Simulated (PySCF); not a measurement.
An unknown is described by computed data only.

Formula: C9H18.

- UV, strongest line: among the 10 lowest singlet transitions: S9 at 8.78 eV (141 nm, f = 0.068) [TDDFT PBE0/def2-SVPD]
- Polarisability: 105.8 au [PBE0/def2-SVPD]
- UV, first state: lowest singlet excitation: 8.08 eV (153 nm, f = 0.004) [TDDFT PBE0/def2-SVPD]
- Dipole: 0.04 D [PBE0/def2-SVPD]
- Triplet: lowest triplet excitation (Tamm–Dancoff): 7.91 eV [TDA PBE0/def2-SVPD]
- 13C NMR: chemical shifts (computed TMS as zero) by class: 55.9 (1 C), 34.2 (1 C), 30.5 (2 C), 29.3 (3 C), 26.4 (2 C) ppm [GIAO KT2/pcSseg-1]
- Rotational structure: rotational constants A, B, C: 2.722, 1.101, 0.980 GHz [PBE0-D3(BJ)/def2-SVP]
- 1H NMR: chemical shifts (computed TMS as zero) by class: 1.74 (2 H), 1.66 (2 H), 1.62 (2 H), 1.23 (1 H), 1.13 (2 H), 0.95 (9 H) ppm [GIAO KT2/pcSseg-1]

Electronic properties: PySCF, gas phase, density fitting. Levels stand in brackets. One conformer (not necessarily the lowest) at the PBE0-D3(BJ)/def2-SVP geometry, without solvent, vibrations or thermal averaging. NMR classes are plain means over equivalent atoms (diastereotopic ones count apart unless rotation or inversion swaps them), as if these changed places fast.

Question: Give a SMILES that accounts for the data.

Answer: Numbering: `[CH3:1][C:2]([CH3:3])([CH3:4])[CH:5]1[CH2:6][CH2:7][CH2:8][CH2:9]1`. Its formula, C9H18, gives 1 degree of unsaturation: 1 ring and 0 π bonds in the structure found. 9 carbons fall into 5 classes; from least to most shielded: sp3 CH carbon [C5] (55.9 ppm), quaternary sp3 carbon [C2] (34.2 ppm), ring CH2 carbon [C6/C9] (30.5 ppm, 2 C), methyl carbon [C1/C3/C4] (29.3 ppm, 3 C, up to 11.8 ppm apart in this geometry), ring CH2 carbon [C7/C8] (26.4 ppm, 2 C). Hydrogen classes from least to most shielded: 2 H on 2 ring CH2 carbons, C7/C8 (1.74 ppm), 2 H on 2 ring CH2 carbons, C6/C9 (1.66 ppm), 2 H on 2 ring CH2 carbons, C7/C8 (1.62 ppm), 1 H on an sp3 CH carbon, C5 (1.23 ppm), 2 H on 2 ring CH2 carbons, C6/C9 (1.13 ppm), 9 H on 3 methyl carbons, C1/C3/C4 (0.95 ppm, a mean of values up to 0.7 ppm apart in this geometry). The optimised geometry has point group Cs and is an asymmetric top. Structure: `CC(C)(C)C1CCCC1`. Computed isomers that give other values at the same levels: `C=C(C)CC(C)(C)CC` (rotational constant A: 2.213 GHz; this holds for the one conformer computed); `C[C@@H]1CCCCC[C@H]1C` (rotational constant A: 2.175 GHz; this holds for the one conformer computed); `CCCC1CCCCC1` (rotational constant A: 3.745 GHz; this holds for the one conformer computed). The assignments are read from this structure; whether some other isomer fits the data as well wasn't checked.

Wall times with 27 atoms in the input: KT2/pcSseg-1 NMR shielding, 2.3 min; PBE0-D3(BJ)/def2-SVP geometry optimisation (4 runs), 1.8 to 8.1 min each; TDDFT PBE0/def2-SVPD, 8.9 min. They ran on one thread of Arm Neoverse V1 (where recorded). This isn't a like-for-like benchmark. Some hosts were shared, so the times are rough.
